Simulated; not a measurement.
Cartesian coordinates in Å:
```
O 1.1126 1.8559 0.0858
Si -0.2691 1.2617 0.7646
C -0.4138 -0.5874 0.5303
Si 0.0840 -1.1612 -1.1656
Cl -0.4304 -3.1442 -1.4215
H 1.9452 1.7009 0.5326
H -0.3232 1.5847 2.2177
H -1.3771 1.9395 0.0514
H -1.4575 -0.8729 0.7064
H 0.1940 -1.1152 1.2727
H -0.6151 -0.3909 -2.2213
H 1.5504 -1.0709 -1.3531
```

Charge 0, multiplicity 1.

List the ωB97M-V/def2-TZVPP orbital energies in eV. (An estimate is asked.)

The program gave: Occupied: -2771.69, -1807.85, -1807.52, -526.35, -281.25, -262.10, -199.57, -199.45, -199.45, -148.83, -148.51, -103.00, -102.92, -102.91, -102.65, -102.61, -102.61, -31.10, -25.67, -22.78, -18.55, -17.39, -15.64, -14.93, -13.96, -13.33, -12.78, -12.66, -12.58, -11.64, -11.47, -11.03, -10.62. Lowest empty: 1.51, 2.06, 2.54, 3.15, 3.38, 3.54, 3.56, 3.87.

Wall-clock time of a run on this molecule (12 atoms): wB97M-V/def2-TZVPP single point, 17 s. It ran on 4 threads of Arm Neoverse V2. The host was shared, and the program was a development build.
